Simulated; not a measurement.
Results of a calculation; reference values are marked as such.
Hg13+, 67 electrons, occupied as [Xe] 4f(5/2: 5, 7/2: 8) (not the ground configuration).

Code: a radial shooting solver on a logarithmic mesh with Libxc functionals. Model: Dirac Kohn-Sham, PBE, spin-unpolarised, spherical densities, finite nucleus; Fermi nuclear charge, rms radius 5.4648 fm.

Energy parts (eV):
total: -533445.11
kinetic: 615252.15
electron-nucleus: -1327747.17
Hartree: 188943.29
exchange-correlation: -9893.39

Orbitals (lengths in bohr, moments of r in powers of bohr; <r^-3> diverges for s and p1/2):
[
 {"orbital": "1s1/2", "occ.": "2", "eigenvalue (eV)": "-83264.35", "<r^4>": "3.999e-07", "<r^-3>": "-", "small-component weight": "9.25e-02"},
 {"orbital": "2s1/2", "occ.": "2", "eigenvalue (eV)": "-14968.70", "<r^4>": "0.00005791", "<r^-3>": "-", "small-component weight": "2.13e-02"},
 {"orbital": "2p1/2", "occ.": "2", "eigenvalue (eV)": "-14376.99", "<r^4>": "0.00003430", "<r^-3>": "-", "small-component weight": "2.14e-02"},
 {"orbital": "2p3/2", "occ.": "4", "eigenvalue (eV)": "-12429.55", "<r^4>": "0.00005385", "<r^-3>": "21440", "small-component weight": "1.89e-02"},
 {"orbital": "3s1/2", "occ.": "2", "eigenvalue (eV)": "-3756.112", "<r^4>": "0.002098", "<r^-3>": "-", "small-component weight": "7.12e-03"},
 {"orbital": "3p1/2", "occ.": "2", "eigenvalue (eV)": "-3488.745", "<r^4>": "0.001824", "<r^-3>": "-", "small-component weight": "7.07e-03"},
 {"orbital": "3p3/2", "occ.": "4", "eigenvalue (eV)": "-3057.071", "<r^4>": "0.002541", "<r^-3>": "5014", "small-component weight": "6.36e-03"},
 {"orbital": "3d3/2", "occ.": "4", "eigenvalue (eV)": "-2613.125", "<r^4>": "0.001678", "<r^-3>": "877.2", "small-component weight": "6.25e-03"},
 {"orbital": "3d5/2", "occ.": "6", "eigenvalue (eV)": "-2520.591", "<r^4>": "0.001854", "<r^-3>": "723.8", "small-component weight": "6.06e-03"},
 {"orbital": "4s1/2", "occ.": "2", "eigenvalue (eV)": "-1029.016", "<r^4>": "0.04596", "<r^-3>": "-", "small-component weight": "2.45e-03"},
 {"orbital": "4p1/2", "occ.": "2", "eigenvalue (eV)": "-914.0086", "<r^4>": "0.04863", "<r^-3>": "-", "small-component weight": "2.35e-03"},
 {"orbital": "4p3/2", "occ.": "4", "eigenvalue (eV)": "-808.5908", "<r^4>": "0.06656", "<r^-3>": "1231", "small-component weight": "2.08e-03"},
 {"orbital": "4d3/2", "occ.": "4", "eigenvalue (eV)": "-620.1242", "<r^4>": "0.07689", "<r^-3>": "195.0", "small-component weight": "1.89e-03"},
 {"orbital": "4d5/2", "occ.": "6", "eigenvalue (eV)": "-600.2805", "<r^4>": "0.08431", "<r^-3>": "157.5", "small-component weight": "1.82e-03"},
 {"orbital": "4f5/2", "occ.": "5", "eigenvalue (eV)": "-357.1899", "<r^4>": "0.1210", "<r^-3>": "34.45", "small-component weight": "1.48e-03"},
 {"orbital": "4f7/2", "occ.": "8", "eigenvalue (eV)": "-352.7425", "<r^4>": "0.1266", "<r^-3>": "32.77", "small-component weight": "1.45e-03"},
 {"orbital": "5s1/2", "occ.": "2", "eigenvalue (eV)": "-356.6451", "<r^4>": "0.8893", "<r^-3>": "-", "small-component weight": "7.28e-04"},
 {"orbital": "5p1/2", "occ.": "2", "eigenvalue (eV)": "-315.1744", "<r^4>": "1.093", "<r^-3>": "-", "small-component weight": "6.64e-04"},
 {"orbital": "5p3/2", "occ.": "4", "eigenvalue (eV)": "-291.6990", "<r^4>": "1.426", "<r^-3>": "278.1", "small-component weight": "5.97e-04"}
]

The highest occupied level is 5p3/2 at -291.70 eV. The electron density at the nucleus is 2.324e+06 e/bohr^3.

Run time: the run behind this took 0.11 s of wall time on one thread (processor not recorded).
